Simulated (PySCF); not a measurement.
C2H5FN2Si. Atoms are numbered in the order given.

```xyz
11

N      2.0131     0.5312     0.4576
Si     0.4055     0.8895    -0.0609
C     -1.0347     0.5002     1.1288
N     -1.5611    -0.4708     0.4404
C     -0.7197    -0.5340    -0.7812
F     -0.1154    -1.7754    -0.8980
H      2.2617    -0.3904     0.8223
H      2.8188     1.0180     0.0635
H      0.4896     2.2396    -0.7295
H     -1.4907     0.8144     2.0902
H     -1.3552    -0.3754    -1.6832
```
Charge 0, spin multiplicity 1.

The structure is a stationary point at PBE-D3(BJ)/def2-SVP. The structure was generated by enumeration; whether it is a known compound was not checked. The values are those of a single conformer.

The numbers are results of CAM-B3LYP/def2-TZVP run with PySCF, not measurements.

Atomic charges (e):

```
atom  Mulliken  meta-Löwdin  Löwdin    IAO
----  --------  -----------  ------  -----
N1       -0.62        -0.72   -0.26  -0.84
Si2          ?         0.82    0.26   1.00
C3           ?        -0.20   -0.28  -0.25
N4       -0.13        -0.24    0.10  -0.27
C5           ?         0.05   -0.44   0.00
F6       -0.24        -0.32    0.08  -0.33
H7        0.25         0.24    0.17   0.28
H8        0.24         0.24    0.16   0.28
H9           ?        -0.11   -0.03  -0.14
H10       0.13         0.12    0.12   0.15
H11          ?         0.11    0.12   0.14
```

Q: Some entries are withheld; supply them. (An estimate is asked for; the answer gives what the named calculation found.)

A: 
- Si2, Mulliken: 0.44
- C3, Mulliken: -0.18
- C5, Mulliken: 0.05
- H9, Mulliken: -0.04
- H11, Mulliken: 0.10

Computed Mayer and Wiberg (Löwdin basis) orders of the bonds:
```
bond    Mayer  Wiberg
------  -----  ------
N1–Si2   1.18    1.56
Si2–C3   0.91    1.05
C3–N4    1.86    2.22
Si2–C5   0.92    0.98
N4–C5    0.97    1.29
C5–F6    1.00    1.65
N1–H7    0.91    0.95
N1–H8    0.92    0.95
Si2–H9   0.94    0.91
C3–H10   0.93    0.91
C5–H11   0.95    0.88
```
